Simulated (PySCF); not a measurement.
# Computed vibrations of [Sm(OCH3)3(H2O)]−

[Sm(OCH3)3(H2O)]− (singlet in the valence; each metal's 4f electrons, 6 of them, lie in its core potential, out of spins and levels). PySCF 2.14.0, RKS PBE0, Sm lcecp-0-SVP with ECP52, O def2-SVP, C def2-SVP, H def2-SVP; non-relativistic Hamiltonian with scalar-relativistic core potentials where named; density fitting; no spin-orbit coupling. Central differences of gradients.

```xyz
19

Sm   -0.0373    0.0373    0.1195
O     1.2252    1.6028    1.2131
C     1.9551    2.4734    1.9429
H     2.7778    2.9829    1.3715
H     1.3624    3.3197    2.3840
H     2.4763    2.0156    2.8261
O    -1.6028   -1.2252    1.2131
C    -2.4734   -1.9551    1.9429
H    -2.9829   -2.7778    1.3715
H    -2.0156   -2.4763    2.8261
H    -3.3197   -1.3624    2.3840
O     0.8095   -0.8095   -1.9470
C     1.5481   -1.5481   -2.8097
H     1.3368   -1.3368   -3.8935
H     2.6564   -1.4024   -2.7132
H     1.4024   -2.6564   -2.7132
O    -1.0128    1.0128   -2.3499
H    -0.0498    1.0588   -2.4892
H    -1.0588    0.0498   -2.4892
```

Run from Python with OMP_NUM_THREADS=4. Where DIIS fails, smearing, a level shift and second-order steps follow.
It took 9.2 min on 4 threads of Intel(R) Xeon(R) 6975P-C (Granite Rapids), with other jobs on the host.

Task: What are the harmonic wavenumbers and infrared intensities?

Result: Modes are labelled in Cs; negative numbers are unstable modes, those under 60 cm⁻¹ near the noise; a finer grid moves soft modes by up to 10 cm⁻¹.
```tsv
cm⁻¹	km/mol	symmetry
-498	–	a''
-68	–	a''
-67	–	a'
-26	–	a''
29	4.0	a'
37	0.1	a''
37	1.3	a''
42	1.4	a'
84	0.0	a'
105	1.1	a''
114	3.3	a''
131	8.4	a'
148	14.8	a''
150	34.7	a'
159	61.9	a'
214	62.8	a'
295	57.2	a'
312	149.9	a''
313	50.5	a'
562	6.7	a''
844	308.6	a'
1193	0.8	a''
1195	0.9	a'
1195	0.0	a''
1196	1.0	a''
1196	2.2	a'
1198	3.3	a'
1231	620.2	a'
1240	707.3	a''
1262	77.5	a'
1457	1.2	a''
1457	6.9	a'
1458	0.1	a''
1459	8.0	a'
1459	3.9	a''
1463	3.9	a'
1486	225.5	a'
1487	224.8	a''
1496	29.2	a'
1656	171.7	a'
2821	541.3	a'
2822	767.8	a''
2829	0.9	a'
2835	34.8	a''
2836	438.2	a'
2839	5.9	a''
2840	381.2	a'
2848	297.4	a'
2857	205.9	a''
3750	49.7	a''
3763	116.1	a'
```

Task: Is this a minimum?

Result: No: 4 unstable; the lowest moves the atoms so:
```
Sm   0.00  0.00  0.00
O    0.00  0.00  0.00
C    0.00  0.00  0.00
H    0.00  0.00  0.00
H    0.00  0.00  0.00
H    0.00  0.00  0.00
O    0.00  0.00  0.00
C    0.00  0.00  0.00
H    0.00  0.00  0.00
H    0.00  0.00  0.00
H    0.00  0.00  0.00
O   -0.02 -0.02  0.00
C   -0.01 -0.01  0.00
H    0.01  0.01  0.00
H   -0.01  0.01  0.02
H    0.01 -0.01 -0.02
O   -0.01 -0.01  0.00
H   -0.09  0.70 -0.08
H    0.70 -0.09  0.08
```

An lcecp potential fixes the number of 4f electrons, so in runs with it no electron can move into or out of that shell.
